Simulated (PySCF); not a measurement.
**Calculated NMR data**

[PySCF 2.14: coordinates at the GFN2-xTB level; NMR shieldings at PBE0/pcSseg-1/GIAO; single conformer; one averaged value for each set of equivalent atoms; isolated molecule; non-relativistic]

Referencing at the same level of theory: TMS for 1H, 13C. Splittings of carbon signals by F and P are missing where no couplings were computed. Where no couplings were computed, multiplicities follow the n + 1 count of equivalent neighbours, and m marks all less simple cases (inequivalent or close neighbours, rings, F or P nearby). Shifts are as computed. Against solution values, carbons near 30 ppm lie about +3 ppm off and those near 130 ppm about +5 ppm; carbons on Cl a further +6 ppm. Of 1211 compounds with measured shifts, 218 miss one by over three times the rms of a fit or turn the order of signals round; such compounds aren't used in these exercises. Carbons bonded to Cl come out too deshielded.

**1.** SMILES p1cc(C#C)c2c(c1)cccc2, C11H7P. 1H NMR (500 MHz, computed): δ 9.89 (m, 1H), 9.40 (m, 1H), 9.15 (d, 1H), 8.12 (m, 1H), 8.04 (m, 1H), 8.00 (m, 1H), 3.41 (s, 1H). 13C{1H} NMR (computed): δ 172.5, 161.2, 139.0, 137.0, 135.3, 134.9, 134.0, 133.5, 131.3, 94.5, 88.3.

**2.** SMILES C/C(=C/CF)C(Cl)Cl, C5H7Cl2F. 1H NMR (500 MHz, computed): δ 7.61 (s, 1H), 5.58 (m, 2H), 5.12 (m, 1H), 2.25 (s, 3H). 13C{1H} NMR (computed): δ 144.1 (C), 129.6 (CH), 88.0 (CH2), 83.9 (CH), 21.3 (CH3).

Of two timed runs behind this (PBE0/pcSseg-1 NMR shielding; inputs of 15 to 19 atoms), the shorter took 45 s of wall time and the longer 62 s, on one thread of Arm Neoverse V1 or Intel Xeon. The hosts were shared with other jobs, which can slow a run.
